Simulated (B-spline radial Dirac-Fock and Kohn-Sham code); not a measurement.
Es⁸⁶⁺: scattering cross sections and density moments

System: the Es⁸⁶⁺ ion, [Ne] 3s2 3p1.

Input of the calculation (task.json; shells as n, l, electrons):

```json
{"items": [{
  "Z": 99,
  "q": 86,
  "cfg": [[1, 0, 2], [2, 0, 2], [2, 1, 6], [3, 0, 2], [3, 1, 1]],
  "A": 252,
  "rrms": 5.8505,
  "do": ["scatter"],
  "s": [0.0, 0.05, 0.1, 0.15, 0.2, 0.25, 0.3, 0.35, 0.4, 0.45, 0.5, 0.6, 0.7, 0.8, 0.9, 1.0, 1.1, 1.2, 1.4, 1.6, 1.8, 2.0, 2.5, 3.0, 3.5, 4.0, 5.0, 6.0],
  "pz": [0, 0.1, 0.2, 0.3, 0.4, 0.5, 0.6, 0.8, 1.0, 1.2, 1.4, 1.6, 1.8, 2.0, 2.5, 3.0, 4.0, 5.0, 7.0, 10.0, 15.0, 20.0, 30.0, 40.0, 60.0, 100.0],
  "hv_scatter": [1000, 5000, 10000, 20000, 30000, 100000, 200000, 1000000]
}]}
```

Launch: `python xray_run.py task.json out`

The computed values come from an atomic code on a B-spline grid: configuration-average Dirac-Fock orbitals.

* Sum of ⟨r⟩: 0.7766 bohr
* Sum of ⟨r²⟩: 0.07596 bohr²
* Sum of ⟨1/r⟩: 568.49 per bohr
* Langevin diamagnetic susceptibility: -0.0602 × 10⁻⁶ cm³/mol
* Lamb shielding (α²/3)Σ⟨1/r⟩: 10090 ppm

Coherent scattering is the Thomson cross section weighted by f₀², without anomalous dispersion; incoherent scattering is Klein-Nishina weighted by S. The Lamb formula is the non-relativistic shielding expression. Electron correlation is left out. A dash stands where the photon energy is too low for the impulse approximation behind that column.

| hν (keV) | coherent (b) | incoherent (b) | incoherent per electron (b) |
| --- | --- | --- | --- |
| 1 | 112.4 | – | – |
| 5 | 111.6 | – | – |
| 10 | 109.4 | – | – |
| 20 | 101.2 | – | – |
| 30 | 90.25 | – | – |
| 100 | 35.97 | 2.846 | 0.219 |
| 200 | 13.84 | 3.486 | 0.268 |
| 1000 | 0.8986 | 2.563 | 0.197 |

Incoherent scattering overtakes coherent scattering between 200 and 1000 keV.
